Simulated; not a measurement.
Task: Isoelectronic series with 15 electrons, all held in the configuration [Ne] 3s2 3p3, which need not be the ground one along the series. All-electron calculation, scalar-relativistic Kohn-Sham, BLYP, spin-unpolarised, spherical densities, finite nucleus; Fermi nuclear charge, rms radius of each element as measured or else 0.836 A^(1/3) + 0.57 fm. Program: a radial shooting solver on a logarithmic mesh with Libxc functionals. Total energies (hartree) and mean radii <r> (bohr) (* marks an orbital that is empty in some or all of the ions):

ion    E (hartree)     4s*     3d*      3p      3s       2p       2s
Bi68+  -15902.5325  0.3009  0.1404  0.1585  0.1596  0.05974  0.06581
Po69+  -16342.6197  0.2961  0.1384  0.1562  0.1571  0.05889  0.06472
At70+  -16790.7499  0.2915  0.1365  0.1540  0.1546  0.05805  0.06366
Rn71+  -17246.5003  0.2869  0.1346  0.1518  0.1521  0.05724  0.06263
Fr72+  -17710.7646  0.2825  0.1328  0.1497  0.1497  0.05644  0.06161
Ra73+  -18183.2838  0.2782  0.1310  0.1476  0.1474  0.05566  0.06061
Ac74+  -18664.5161  0.2739  0.1293  0.1455  0.1451  0.05490  0.05962
Th75+  -19153.8090  0.2698  0.1276  0.1435  0.1429  0.05415  0.05866
Pa76+  -19652.6101  0.2657  0.1260  0.1416  0.1407  0.05343  0.05772
U77+   -20159.3769  0.2617  0.1244  0.1397  0.1385  0.05271  0.05679
Np78+  -20676.4511  0.2578  0.1228  0.1378  0.1364  0.05201  0.05588
Pu79+  -21201.5557  0.2540  0.1212  0.1360  0.1343  0.05133  0.05498
Am80+  -21736.8411  0.2503  0.1197  0.1342  0.1323  0.05066  0.05410
Cm81+  -22282.4637  0.2466  0.1183  0.1325  0.1303  0.05001  0.05323
Cf83+  -23402.4685  0.2395  0.1154  0.1291  0.1264  0.04873  0.05153
Es84+  -23977.9619  0.2360  0.1141  0.1275  0.1245  0.04812  0.05070
Fm85+  -24563.8156  0.2326  0.1127  0.1259  0.1226  0.04751  0.04989
Md86+  -25160.7735  0.2292  0.1114  0.1243  0.1208  0.04692  0.04908

Estimate the row of Bk82+.

Result: E (hartree) -22837.4976; 4s* 0.2430; 3d* 0.1168; 3p 0.1308; 3s 0.1283; 2p 0.04936; 2s 0.05237.

Timing: 19 timed runs behind this took 0.06 s of wall time each, on one thread (processor not recorded).
